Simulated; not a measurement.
Pt12+, 66 electrons, occupied as [Kr] 4d10 4f13 5s2 5p5 (not the ground configuration).

Calculated with a radial shooting solver on a logarithmic mesh with Libxc functionals: scalar-relativistic Kohn-Sham, r2SCAN, spin-polarised, spherical densities, finite nucleus; open shells are filled with parallel spins first (spin-orbit coupling, left out, can overturn this in heavy ions); meta-GGA in the generalised Kohn-Sham scheme; Fermi nuclear charge, rms radius 5.427 fm.

Energy parts (eV):
| part | energy |
|---|---|
| total | -499790.94 |
| kinetic | 557330.23 |
| electron-nucleus | -1226184.75 |
| Hartree | 178475.82 |
| exchange-correlation | -9412.23 |

Orbitals (lengths in bohr, moments of r in powers of bohr; <r^-3> diverges for s and p1/2; r(90%) holds 90 % of the orbital's charge):
orbital  occ.  eigenvalue (eV)  <r^-3>  <1/r>  r(90%)       <r^4>
1s up       1        -78736.56       -  93.91  0.0313   4.525e-07
1s down     1        -78736.30       -  93.91  0.0313   4.525e-07
2s up       1        -14058.38       -  22.03   0.112  0.00006662
2s down     1        -14058.31       -  22.03   0.112  0.00006662
2p up       3        -12215.07   24250  19.67   0.106  0.00005372
2p down     3        -12214.89   24240  19.67   0.106  0.00005372
3s up       1        -3496.081       -  8.178   0.274    0.002407
3s down     1        -3494.975       -  8.180   0.274    0.002405
3p up       3        -2956.788    5535  7.475   0.281    0.002636
3p down     3        -2955.633    5537  7.476   0.281    0.002634
3d up       5        -2370.527   690.1  7.031   0.264    0.002033
3d down     5        -2369.605   690.5  7.033   0.264    0.002031
4s up       1        -941.1216       -  3.502   0.592     0.05363
4s down     1        -939.1740       -  3.500   0.592     0.05365
4p up       3        -762.6591    1332  3.175   0.636     0.07089
4p down     3        -760.7830    1330  3.173   0.636     0.07086
4d up       5        -544.8157   146.2  2.851   0.690     0.09666
4d down     5        -542.9121   146.1  2.850   0.690     0.09652
5s up       1        -317.6199       -  1.521    1.26       1.092
5s down     1        -314.9267       -  1.520    1.26       1.097
4f up       7        -302.6343   28.72  2.459   0.785      0.1626
4f down     6        -300.5734   28.72  2.459   0.785      0.1624
5p up       3        -264.0368   286.4  1.359    1.39       1.609
5p down     2        -261.5189   284.9  1.356    1.39       1.626

The highest occupied level is 5p down at -261.52 eV. Summed over all electrons, <r^2> = 15.83 bohr^2, which gives a Langevin (diamagnetic) susceptibility term of -12.5 x 10^-6 cm^3/mol. The spin density at the nucleus is -0.74 e/bohr^3 (1s -3.74, 2s 0.92, 3s -9.32, 4s 10.46, 5s 0.93). The density falls to 0.001 e/bohr^3 at r = 2.13 bohr. Spin moment in Bohr magnetons: 2.

Timing: the calculation behind this took 0.3 s of wall time on one thread (processor not recorded).
